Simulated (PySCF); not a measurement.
A ladder of Hamiltonians for Rf¹⁰²⁺ (rutherfordium, charge +102)

Occupied: 1s1/2. Hartree-Fock calculated with PySCF 2.14 in an uncontracted even-tempered set (15 s from 39 bohr⁻², ratio 2.7; 13 p from 47 bohr⁻², ratio 2.7), Gaussian nucleus throughout. NR is non-relativistic, sf-X2C the spin-free one-electron X2C Hamiltonian, X2C adds the bare one-electron spin-orbit term, X2C-SNSO screens it by Boettger's factors, DC is four-component Dirac-Coulomb, and the Gaunt and Breit terms are added at first order (total energies over the DC spinors, levels after relaxing the spinors in that mean field). QED terms are absent. Levels marked empty are virtual spinors of this ion.

| Hamiltonian | E (hartree) | E − E(DC) (hartree) | CPU seconds |
| --- | --- | --- | --- |
| NR | -10749.1458 | 2214.3930 | 0.31 |
| sf-X2C | -12952.3784 | 11.1605 | 0.19 |
| X2C | -12952.3784 | 11.1605 | 0.19 |
| X2C-SNSO | -12952.3784 | 11.1605 | 0.19 |
| DC | -12963.5388 | 0.0000 | 3.4 |
| DC+Gaunt | -12944.8964 | 18.6424 | 5.5 |
| DC+Breit | -12944.8964 | 18.6424 | 50 |

| level (eV) | NR | sf-X2C | X2C | X2C-SNSO | DC | DC+Gaunt | DC+Breit |
| --- | --- | --- | --- | --- | --- | --- | --- |
| 1s1/2 | -145368.4 | -174894.7 | -174894.7 | -174894.7 | -175196.4 | -174692.0 | -174692.0 |
| 2s1/2 (empty) | -35664.7 | -44940.0 | -44940.0 | -44940.0 | -44984.4 | -44921.6 | -44929.6 |
| 2p1/2 (empty) | -35471.6 | -38615.2 | -44735.1 | -44648.2 | -44650.0 | -44521.5 | -44535.8 |
| 2p3/2 (empty) | -35471.6 | -38615.2 | -36741.2 | -36757.1 | -36775.2 | -36724.8 | -36739.4 |
| 3s1/2 (empty) | -15757.0 | -18949.3 | -18949.3 | -18949.3 | -18961.9 | -18944.8 | -18947.2 |

| interval (eV) | X2C | X2C-SNSO | DC | DC+Gaunt | DC+Breit |
| --- | --- | --- | --- | --- | --- |
| 2p3/2 − 2p1/2 | 7994 | 7891 | 7875 | 7797 | 7796 |

Weight of the small component: 1s1/2 0.172, 2s1/2 0.0440, 2p1/2 0.0440, 2p3/2 0.0361, 3s1/2 0.0187.

Koopmans' value for the highest occupied level at DC+Breit: 174692.0 eV, against an ionisation energy of 174265 ± 9 eV (theoretical estimate listed by NIST; NIST Atomic Spectra Database, ionization energies); the former lacks relaxation, correlation, QED and recoil.

The whole ladder took 61 s of wall time on 1 thread of Neoverse-N1 (shared host), launched as `OMP_NUM_THREADS=1 python relrun2.py TASK.json OUT` (a driver that calls PySCF for each Hamiltonian).

Dirac-Coulomb iterations, started from the X2C spinors:

```
with_ssss True, with_gaunt False, with_breit False
light speed = 137.03599967994
init E= -12618.1382260467
cycle= 1 E= -12963.5383083489  delta_E= -345  |g|= 7.27  |ddm|= 0.117
cycle= 2 E= -12963.5388109203  delta_E= -0.000503  |g|= 0.0103  |ddm|= 0.0003
cycle= 3 E= -12963.5388109252  delta_E= -4.81e-09  |g|= 2.22e-05  |ddm|= 1.3e-06
```
